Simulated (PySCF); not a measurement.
Geometries of 2 isomers of C3H7ClGe, from PySCF 2.14.0, PBE0-D3(BJ)/def2-SVP geometry optimisation, gas phase. One conformer each, no zero-point energy, no frequencies.

**Question.** Which isomer lies lower at this level?
A.
```xyz
12
angstrom
Cl    -0.899    1.103   -2.827
Ge    -0.863    0.746   -0.684
C     -0.540   -1.106   -0.106
C      0.550   -0.544    0.843
C      0.892    0.826    0.202
H     -2.045    1.534   -0.091
H     -0.108   -1.673   -0.944
H     -1.338   -1.704    0.355
H      0.124   -0.388    1.847
H      1.420   -1.210    0.968
H      1.141    1.646    0.890
H      1.686    0.745   -0.556
```
B.
```xyz
12
angstrom
C     -2.629   -0.654   -0.575
C     -1.680   -1.587   -0.672
C     -0.663   -1.634   -1.753
Cl    -0.614   -3.275   -2.512
Ge     1.161   -1.246   -1.084
H     -3.321   -0.634    0.270
H     -2.743    0.128   -1.333
H     -1.593   -2.363    0.099
H     -0.909   -0.924   -2.556
H      1.490   -2.261    0.022
H      1.186    0.185   -0.515
H      2.157   -1.376   -2.247
```

**Answer.** A. That is `[Cl][GeH]1[CH2]C[CH2]1`, 42.2 kcal/mol below the other.

```csv
SMILES,atoms numbered as above,E (Eh),relative (kcal/mol),relative (kJ/mol),dipole (D)
[Cl][GeH]1[CH2]C[CH2]1,[Cl:1][GeH:2]1[CH2:3][CH2:4][CH2:5]1,-2654.72204,0.0,0.0,2.30
C=C[C@H](Cl)[GeH3],[CH2:1]=[CH:2][C@H:3]([Cl:4])[GeH3:5],-2654.65483,42.2,176.4,1.65
```

As drawn, the lower has a four-membered ring, which the higher lacks; the higher has a C=C bond outside aromatic rings, which the lower lacks.

Timing: of two timed runs behind this (PBE0-D3(BJ)/def2-SVP geometry optimisation; inputs of 12 atoms), the shorter took 21 s of wall time and the longer 64 s, on one thread of AMD EPYC 9R45 or Arm Neoverse V1. The hosts were shared, so the times are rough.
